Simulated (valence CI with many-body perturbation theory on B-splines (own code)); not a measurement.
**E1 transitions of Bh CII**

Calculated by valence CI with perturbative core correlation (CI+MBPT): four valence electrons over a frozen Dirac-Fock core [He], radial functions for each j: 11 s, 11 p, 10 d, 8 f, 5 g, 2 h, with the one-electron correlation potential Σ1, the two-electron term Σ2, the three-electron term Σ3, Breit, model QED; selected CI, second order for the rest, scaled by the run's own slope (own B-spline code, finite nucleus).

The last digits are not significant, and no measured levels were compared; by estimate large intervals hold to a few tenths of a per cent, small ones and those within an open d or f shell to about a per cent. Among the levels kept, up to 1400 cm⁻¹ of a level comes from second order outside the variational space, and about a tenth of that is noise between levels of different J, which matters for small intervals.

Lines 101 to 150 of 600 in falling wavelength, among levels below 2852.6 Ry, chosen from the strongest by gf and those to the six lowest levels. Wavelengths and rates use the calculated energies. Electric multipoles are in the length gauge, E1 and E2 with the static RPA response of the core. Weak lines are less certain than strong ones. Lines between different terms over intervals too small for the method are left out, as are lines whose strength nearly cancels. The highest levels of a list are the least certain.

Levels are named by their leading jj configuration (3d3/2^4 stands for four electrons in 3d with j = 3/2), which in mixed levels can hold well under half, so a name can repeat and another be missing. Letters in brackets count levels of one name in rising energy.

| λ vac (Å) | Upper | Lower | A (s⁻¹) | log gf | Branch % |
| --- | --- | --- | --- | --- | --- |
| 19.02 | (2p1/2 2p3/2^3) J=2 | (2s 2p3/2^3) J=2 | 6.38e+10 | -1.76 | 0.0 |
| 18.86 | (2s 2p1/2^2 3d5/2) J=3 | (2s 2p1/2^2 3p3/2) J=2 | 1.03e+12 | -0.42 | 0.0 |
| 18.71 | (2p1/2^2 2p3/2 3s) J=1 | (2s 2p1/2 2p3/2 3s) J=2 [b] | 1.23e+11 | -1.71 | 0.0 |
| 18.63 | (2s 2p1/2^2 3d5/2) J=2 | (2s 2p1/2^2 3p3/2) J=1 | 1.04e+12 | -0.57 | 0.0 |
| 18.61 | (2s^2 2p1/2 3d5/2) J=2 | (2s^2 2p1/2 3p3/2) J=1 | 1.07e+12 | -0.56 | 0.0 |
| 18.53 | (2s^2 2p1/2 3d5/2) J=3 | (2s^2 2p1/2 3p3/2) J=2 | 1.15e+12 | -0.38 | 0.0 |
| 18.52 | (2s^2 2p1/2 3d5/2) J=2 | (2s^2 2p1/2 3p3/2) J=2 | 1.35e+11 | -1.46 | 0.0 |
| 18.20 | (2s 2p1/2^2 3d5/2) J=2 | (2s 2p1/2^2 3p3/2) J=2 | 1.29e+11 | -1.49 | 0.0 |
| 18.07 | (2p1/2^2 2p3/2 3p1/2) J=2 | (2s 2p1/2 2p3/2 3p1/2) J=3 | 1.79e+11 | -1.36 | 0.0 |
| 18.03 | (2p1/2^2 2p3/2^2) J=0 | (2s 2p1/2 2p3/2^2) J=1 [b] | 3.34e+11 | -1.79 | 0.0 |
| 17.92 | (2s 2p1/2^2 2p3/2) J=1 | (2s^2 2p1/2 2p3/2) J=2 | 1.20e+11 | -1.76 | 0.0 |
| 17.73 | (2p1/2^2 2p3/2 3s) J=2 | (2s 2p1/2 2p3/2 3s) J=3 | 1.31e+11 | -1.51 | 0.0 |
| 17.63 | (2s 2p1/2^2 2p3/2) J=1 | (2s^2 2p1/2 2p3/2) J=1 | 2.51e+10 | -2.45 | 0.0 |
| 17.41 | (2p1/2^2 2p3/2 3p1/2) J=1 | (2s 2p1/2 2p3/2 3p1/2) J=2 [a] | 6.86e+10 | -2.03 | 0.0 |
| 16.35 | (2p1/2^2 2p3/2^2) J=2 | (2s 2p1/2 2p3/2^2) J=3 | 2.14e+11 | -1.37 | 0.0 |
| 15.54 | (2p1/2^2 2p3/2^2) J=2 | (2s 2p1/2 2p3/2^2) J=2 [a] | 5.93e+10 | -1.97 | 0.0 |
| 11.29 | (2s^2 2p1/2 4d3/2) J=1 | (2s^2 2p1/2 4p1/2) J=0 | 1.11e+13 | -0.20 | 0.2 |
| 11.14 | (2s 2p1/2^2 4d3/2) J=1 | (2s 2p1/2^2 4p1/2) J=1 | 5.84e+12 | -0.49 | 0.6 |
| 11.14 | (2s^2 2p1/2 4d3/2) J=2 | (2s^2 2p3/2 3p1/2) J=1 | 1.00e+11 | -2.03 | 0.0 |
| 11.13 | (2s 2p1/2^2 4d3/2) J=2 | (2s 2p1/2^2 4p1/2) J=1 | 1.73e+13 | 0.21 | 1.7 |
| 11.12 | (2s 2p1/2^2 4d3/2) J=1 | (2s 2p1/2^2 4p1/2) J=0 | 1.16e+13 | -0.19 | 1.2 |
| 11.09 | (2s^2 2p1/2 4d3/2) J=2 | (2s^2 2p1/2 4p1/2) J=1 | 1.74e+13 | 0.21 | 1.8 |
| 11.07 | (2s 2p1/2^2 4p3/2) J=1 | (2s 2p1/2^2 4s) J=0 | 1.33e+13 | -0.14 | 1.2 |
| 10.98 | (2s^2 2p1/2 4d3/2) J=1 | (2s^2 2p1/2 4p1/2) J=1 | 6.09e+12 | -0.48 | 0.1 |
| 10.93 | (2s^2 2p1/2 4p3/2) J=1 | (2s^2 2p1/2 4s) J=1 | 6.92e+12 | -0.43 | 3.3 |
| 10.91 | (2s^2 2p1/2 4p3/2) J=2 | (2s^2 2p1/2 4s) J=1 | 2.06e+13 | 0.27 | 9.4 |
| 10.90 | (2s 2p1/2^2 4p3/2) J=2 | (2s 2p1/2^2 4s) J=1 | 2.06e+13 | 0.26 | 9.7 |
| 10.90 | (2s^2 2p1/2 4p3/2) J=1 | (2s^2 2p1/2 4s) J=0 | 1.39e+13 | -0.13 | 6.6 |
| 10.85 | (2s 2p1/2^2 4p3/2) J=1 | (2s 2p1/2^2 4s) J=1 | 7.03e+12 | -0.43 | 0.6 |
| 5.328 | (2s^2 2p3/2 3d3/2) J=3 | (2s 2p1/2 2p3/2 3s) J=2 [c] | 4.54e+11 | -1.87 | 0.0 |
| 4.966 | (2s^2 2p3/2 3d3/2) J=1 | (2s 2p1/2 2p3/2 3s) J=1 [a] | 1.12e+12 | -1.91 | 0.0 |
| 4.823 | (2s 2p1/2 2p3/2 3p3/2) J=2 [a] | (2s 2p1/2 2p3/2 3s) J=1 [c] | 1.47e+12 | -1.59 | 0.2 |
| 4.791 | (2s 2p1/2 2p3/2 3d3/2) J=2 [a] | (2s 2p1/2 2p3/2 3p1/2) J=2 [b] | 2.41e+12 | -1.38 | 0.1 |
| 4.779 | (2s 2p1/2 2p3/2 3d3/2) J=3 [b] | (2s 2p1/2 2p3/2 3p1/2) J=2 [c] | 9.00e+11 | -1.67 | 0.0 |
| 4.776 | (2s 2p1/2 2p3/2 3p3/2) J=2 [a] | (2s 2p1/2 2p3/2 3s) J=1 [b] | 5.73e+11 | -2.01 | 0.1 |
| 4.775 | (2s 2p1/2 2p3/2 3p3/2) J=2 [b] | (2s 2p1/2 2p3/2 3s) J=1 [c] | 1.45e+12 | -1.61 | 0.1 |
| 4.775 | (2s 2p1/2 2p3/2 3d3/2) J=3 [a] | (2s 2p1/2 2p3/2 3p1/2) J=2 [b] | 1.42e+12 | -1.47 | 0.1 |
| 4.773 | (2s 2p1/2 2p3/2 3d3/2) J=1 | (2s 2p1/2 2p3/2 3p1/2) J=2 [b] | 1.13e+12 | -1.94 | 0.0 |
| 4.769 | (2s 2p1/2 2p3/2 3p3/2) J=0 | (2s 2p1/2 2p3/2 3s) J=1 [c] | 6.58e+12 | -1.65 | 0.4 |
| 4.768 | (2s 2p1/2 2p3/2 3p3/2) J=2 [b] | (2s 2p1/2 2p3/2 3s) J=2 [c] | 1.10e+12 | -1.73 | 0.1 |
| 4.757 | (2s 2p1/2 2p3/2 3d3/2) J=2 [b] | (2s 2p1/2 2p3/2 3p1/2) J=2 [c] | 2.22e+12 | -1.42 | 0.0 |
| 4.737 | (2s 2p1/2 2p3/2 3p3/2) J=3 [b] | (2s 2p1/2 2p3/2 3s) J=2 [c] | 5.82e+12 | -0.86 | 0.7 |
| 4.730 | (2s 2p1/2 2p3/2 3p3/2) J=2 [b] | (2s 2p1/2 2p3/2 3s) J=1 [b] | 5.84e+11 | -2.01 | 0.1 |
| 4.724 | (2s 2p1/2 2p3/2 3p3/2) J=0 | (2s 2p1/2 2p3/2 3s) J=1 [b] | 5.05e+12 | -1.77 | 0.3 |
| 4.722 | (2s 2p1/2 2p3/2 3p3/2) J=1 [b] | (2s 2p1/2 2p3/2 3s) J=2 [c] | 7.99e+12 | -1.10 | 0.5 |
| 4.702 | (2s 2p1/2 2p3/2 3d3/2) J=3 [b] | (2s 2p1/2 2p3/2 3p1/2) J=2 [b] | 2.77e+13 | -0.19 | 0.3 |
| 4.698 | (2s^2 2p1/2 3d3/2) J=1 | (2s^2 2p1/2 3p1/2) J=0 | 3.49e+13 | -0.46 | 0.3 |
| 4.692 | (2s 2p1/2 2p3/2 3p3/2) J=1 [b] | (2s 2p1/2 2p3/2 3s) J=0 | 3.12e+12 | -1.51 | 0.2 |
| 4.685 | (2s 2p1/2 2p3/2 3p3/2) J=1 [b] | (2s 2p1/2 2p3/2 3s) J=1 [b] | 4.07e+12 | -1.40 | 0.2 |
| 4.681 | (2s 2p1/2 2p3/2 3d3/2) J=2 [b] | (2s 2p1/2 2p3/2 3p1/2) J=2 [b] | 3.36e+13 | -0.26 | 0.3 |

How does gf follow from A for the line at 11.29 Å?

gf = 1.4992 × (2J+1)_upper × A / σ², with σ = 8853505 cm⁻¹ and 2J+1 = 3: gf = 0.637.

Cost: the calculation behind this needed 98 s of wall time on one thread of Arm Neoverse V1. The host was shared with other jobs.
